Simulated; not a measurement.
A geometry optimisation of CH4ClGaGe with PBE0-D3(BJ)/def2-SVP

The starting geometry of this gas-phase singlet was optimised with GFN2-xTB.

```yaml
atoms:
  - { symbol: C, position_ang: [0.8543, -0.3830, -2.5780] }
  - { symbol: Cl, position_ang: [-1.4471, 0.5368, -0.4565] }
  - { symbol: Ga, position_ang: [-2.5089, -0.0413, -2.3898] }
  - { symbol: Ge, position_ang: [0.0274, 1.4587, -2.3106] }
  - { symbol: H, position_ang: [1.7793, -0.2952, -3.1452] }
  - { symbol: H, position_ang: [0.1840, -1.0373, -3.1510] }
  - { symbol: H, position_ang: [1.0865, -0.8773, -1.6379] }
  - { symbol: H, position_ang: [1.0861, 1.8724, -1.1873] }
```

**Question.** Predict what becomes of its bonds when it is optimised with PBE0-D3(BJ)/def2-SVP.

**Answer.** It keeps its links, though one stretches towards breaking. Distances that change by over a tenth: Cl2–Ga3 (2.28 → 2.58 Å), Ga3–Ge4 (2.95 → 2.65 Å).

The energy falls by 0.52 eV over 13 steps:

| step | E − E(last) (eV) |
| --- | --- |
| 1 | 0.516 |
| 2 | 0.356 |
| 4 | 0.128 |
| 5 | 0.045 |
| 6 | 0.013 |
| 8 | 0.003 |
| 9 | 0.000 |
| 10 | 0.000 |
| 12 | 0.000 |
| 13 | 0.000 |

Final geometry (Å):

```tsv
atom	x (Å)	y (Å)	z (Å)
C	1.0306	-0.5179	-2.5521
Cl	-1.4588	0.1174	-0.4171
Ga	-2.8190	1.0314	-2.4104
Ge	-0.1798	0.9989	-2.2117
H	1.7797	-0.2089	-3.2984
H	0.4754	-1.3785	-2.9502
H	1.5527	-0.8149	-1.6316
H	0.6808	2.0063	-1.3848
```

Frequencies at the end are all real (lowest 73 cm⁻¹). Run with an electronic-structure code, 40 s on 2 threads of Arm Neoverse V2 (shared host).
